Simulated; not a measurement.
Cl4V (SMILES [Cl][V]([Cl])([Cl])[Cl]), doublet, at a GFN2-xTB geometry (such geometries of metal compounds can be far from the true shape).

The program was given this input:
Input:
```yaml
crystal:
  periodic: [false, false, false]
  atoms:
    - {symbol: V, position_ang: [0.00000000, 0.00000000, 0.00000000]}
    - {symbol: Cl, position_ang: [1.68640898, -0.39049992, -1.07430154]}
    - {symbol: Cl, position_ang: [0.63181644, 0.30687967, 1.91238648]}
    - {symbol: Cl, position_ang: [-0.90946576, 1.55036739, -0.95907361]}
    - {symbol: Cl, position_ang: [-1.40875965, -1.46674714, 0.12098867]}
basis:
  gaussian:
    orbitals: pcseg-2
hamiltonian:
  xc: pbe
magnetization: {spin_polarized: true, initial_magnetization: 1}
```

Task: What does this run give for the total energy, number of basis functions, <S^2>?

Result: 
```yaml
total_energy: -2784.169074 Ha
number_of_basis_functions: 192
"<S^2>": 0.755
```

Task: Roughly what does it cost on one core?

Result: around 80 core-seconds (rough).
